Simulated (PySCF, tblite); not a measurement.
Isomers of C7H16P2. All values are computed: GFN2-xTB (tblite) harmonic vibrations without scaling, gas phase. The method is semi-empirical: single wavenumbers can be off by several per cent or more. Modes of hydrogen on phosphorus can be 10 to 20 % off. One conformer each.

Electronic energies: PBE0/pcSseg-1 single points on the GFN2-xTB geometries (PySCF, gas phase).

| SMILES | electronic energy, lowest = 0 (kJ/mol) |
| --- | --- |
| C=CCP(CP)CCC | 50.0 |
| CCCP1CCPCC1 | 0.0 |
| C=P1(CC)CCPCC1 | 92.0 |
| C=CCP(CC)CCP | 46.4 |
| C=CP(CP)C(C)(C)C | 49.5 |
| C=P1(P(C)C)[C@@H](C)[C@@H]1C | 157.8 |
| CP(C)CP(C)C1CC1 | 10.9 |

Q: How do GFN2-xTB zero-point energies change the relative energies?

A: 
```tsv
SMILES	ZPE (kJ/mol)	of it from modes above 1550 cm⁻¹	electronic (kJ/mol)	with ZPE, lowest = 0 (kJ/mol)	lowest mode (cm⁻¹)	rings
CCCP1CCPCC1	558.1	278.6	0.0	0.0	46	1
CP(C)CP(C)C1CC1	549.2	287.8	10.9	2.0	25	1
C=CCP(CC)CCP	543.8	287.8	46.4	32.1	37	0
C=CP(CP)C(C)(C)C	542.9	289.5	49.5	34.3	32	0
C=CCP(CP)CCC	543.7	288.0	50.0	35.6	26	0
C=P1(CC)CCPCC1	546.5	278.4	92.0	80.4	17i	1
C=P1(P(C)C)[C@@H](C)[C@@H]1C	544.5	286.4	157.8	144.2	26	1
```

The zero-point energies span 15.2 kJ/mol, from `C=CP(CP)C(C)(C)C` to `CCCP1CCPCC1`. Slightly imaginary modes are left out of the zero-point energy: `C=P1(CC)CCPCC1` 16.9i cm⁻¹. The order is unchanged.

Q: And how do the electronic energies of GFN2-xTB itself compare?

A: `CCCP1CCPCC1` 0.0; `CP(C)CP(C)C1CC1` 80.8; `C=CCP(CC)CCP` 116.7; `C=CP(CP)C(C)(C)C` 117.8; `C=CCP(CP)CCC` 114.1; `C=P1(CC)CCPCC1` 144.9; `C=P1(P(C)C)[C@@H](C)[C@@H]1C` 212.6 kJ/mol, lowest = 0. Against the energies above, taken from the same isomer `CCCP1CCPCC1`, the largest difference is 70.3 kJ/mol.

Q: What do entropy and thermal enthalpy add at 298.15 K and 1 bar (rigid rotor, harmonic oscillator, one conformer each)?

A: 
```csv
SMILES,point group,symmetry number,S (J/(mol K)),H − H(0) (kJ/mol),ZPE + H − H(0) − TS (kJ/mol)
CCCP1CCPCC1,C1,1,449.9,33.24,457.2
CP(C)CP(C)C1CC1,C1,1,488.4,37.81,441.4
C=CCP(CC)CCP,C1,1,493.6,37.92,434.5
C=CP(CP)C(C)(C)C,C1,1,483.4,38.36,437.1
C=CCP(CP)CCC,C1,1,496.6,37.93,433.5
C=P1(P(C)C)[C@@H](C)[C@@H]1C,C1,1,493.2,39.98,437.4
```

Not tabulated: `C=P1(CC)CCPCC1` (lowest mode only 17i cm⁻¹).

Wall-clock times with 25 atoms in the input, where recorded: PBE0/pcSseg-1 NMR shielding in PySCF (7 runs), 55 s to 3.8 min each. They ran on one thread of various Arm Neoverse processors (where recorded). Each time covers all that its run computed. Some hosts were shared with other jobs.
